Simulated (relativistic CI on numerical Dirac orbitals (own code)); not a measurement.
**Electric-dipole lines of Lv104+**

Calculated at this level of theory: Dirac-Coulomb-Breit CI, separate exchange-only KLI orbitals for each configuration, model QED (radiative potential, 1s self-energy scaled to tabulated hydrogen-like ionisation energies up to Z = 110 and extrapolated), unscaled Slater integrals (own radial code, finite nucleus).

Configuration list (outside the closed core [Ne]): 3s², 3s3p, 3p², 3s3d, 3d², 3p3d, 3p4s, 3s4s, 3d4s, 3s4p, 3s4d, 3s4f, 3s5s, 3s5p, 4s², 3s5d, 3s5f, 3s5g, 3s6s, 3s6p, 3s6d. Levels of other configurations are missing.

```tsv
λ vac (Å)	Lower	Upper	A (s⁻¹)	E lower (eV)	E upper (eV)
1.4543	3s3p ³P°2 [5]	3s4d ³D3 [46]	8.41e+14	4022.3	12547.7
1.4649	3s3p ¹P°1 [6]	3s4d ¹D2 [47]	7.52e+14	4087.4	12550.9
1.5086	3s3d ³D1 [9]	3s4f ³F°2 [48]	1.57e+15	4397.8	12616.3
1.5147	3s3d ³D2 [10]	3s4f ³F°3 [49]	1.27e+15	4435.0	12620.4
1.6122	3s3d ³D3 [13]	3s4f ³F°4 [50]	1.74e+15	5046.2	12736.8
1.6167	3s3d ¹D2 [14]	3s4f ¹F°3 [51]	1.66e+15	5077.3	12746.2
2.9958	3s3p ³P°1 [3]	3s3d ³D2 [10]	3.76e+14	296.5	4435.0
3.0119	3p² ¹D2 [7]	3p3d ³D°2 [19]	1.88e+14	4350.5	8467.1
3.0138	3p² ³P0 [4]	3p3d ³D°1 [12]	2.39e+14	639.5	4753.4
3.0144	3p3d ³F°3 [16]	3d² ¹G4 [31]	1.72e+14	5376.4	9489.5
3.0175	3s3p ³P°2 [5]	3p² ³P2 [17]	2.30e+14	4022.3	8131.1
3.0334	3s² ¹S0 [1]	3s3p ¹P°1 [6]	3.07e+14	0.0	4087.4
3.0608	3s3d ³D3 [13]	3p3d ³F°4 [25]	2.21e+14	5046.2	9096.8
3.0633	3s3d ³D2 [10]	3p3d ³F°3 [20]	3.79e+14	4435.0	8482.5
3.0660	3s3p ¹P°1 [6]	3p² ³P2 [17]	2.26e+14	4087.4	8131.1
3.4550	3s4d ³D3 [46]	3s5f ³F°4 [70]	3.13e+14	12547.7	16136.2
3.5121	3s4f ³F°2 [48]	3s5g ³G3 [73]	4.93e+14	12616.3	16146.5
3.5163	3s4f ³F°3 [49]	3s5g ³G4 [72]	5.15e+14	12620.4	16146.4
3.5985	3s4f ³F°4 [50]	3s5g ³G5 [74]	5.19e+14	12736.8	16182.2
3.6070	3s4f ¹F°3 [51]	3s5g ¹G4 [75]	5.03e+14	12746.2	16183.5
```

Terms are leading LS components. Brackets give the number of a level in order of energy, since labels repeat. The list gives strong lines, with weight on those to low levels, without lines whose two gauges differ by over a factor of 2.5. Levels whose partners in the same complex of configurations lie outside the list can be far off, and so can their lines. Rates are taken at the computed energies, electric ones in the length gauge.

At this charge energies of transitions that change n are usually good to better than 1 %, and those within a shell (Δn = 0) to a few per cent.

(1) From the table, what is the radiative lifetime of 3p² ³P2?

Answers

(1) The listed rates from this level add up to about 4.56e+14 s⁻¹, 100 % of its decay; with all channels τ = 2.19e-15 s.

LS names give the leading component of a level, which can be under half, so a name can repeat, a term be missing and a line seem to break the LS rules.

Run time: the calculation behind this took 2.1 s of wall time on one thread (processor not recorded).
